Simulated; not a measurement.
Level of theory: BLYP/cc-pVTZ // B3LYP-D3(BJ)/def2-TZVP.

Input:
```yaml
crystal:
  periodic: [false, false, false]
  atoms:
    - { symbol: C, position_ang: [-0.166039, 0.000422, -0.056181] }
    - { symbol: Si, position_ang: [1.705186, -0.015013, -0.049725] }
    - { symbol: H, position_ang: [-0.766703, 0.910198, -0.073769] }
    - { symbol: H, position_ang: [-0.781735, -0.899322, -0.042785] }
basis:
  gaussian: { orbitals: cc-pVTZ }
hamiltonian:
  xc: blyp
magnetization:
  spin_polarized: true
  initial_magnetization: 2
```

Output:

```
Functional definition: BLYP
559 factors; their error is unknown
mean field evaluation 1: about -8925.8613 eV, gradient 5.4e1 eV
mean field evaluation 2: about -8820.1763 eV, gradient 1.0e2 eV
mean field evaluation 4: about -8938.9002 eV, gradient 2.1e1 eV
mean field evaluation 8: about -8943.3977 eV, gradient 1.3e-1 eV
mean field evaluation 16: about -8943.3727 eV, gradient 1.9e-4 eV
mean field evaluation 32: about -8939.3392 eV, gradient 1.3e1 eV
mean field evaluation 64: about -8940.8639 eV, gradient 1.1e0 eV
mean field -8943.37266847 eV, -328.6628835306 hartree, gradient 2.1e-5 eV, S^2 2.006541; 10 other end points of the search recorded, 0 dependent functions left out
reference -8943.37291817 eV, -328.6628927068 hartree; 12, 10 occupied and 80, 82 virtual orbitals, 559 factors
Total energy: -8943.37291817 eV, -328.6628927068 hartree
```
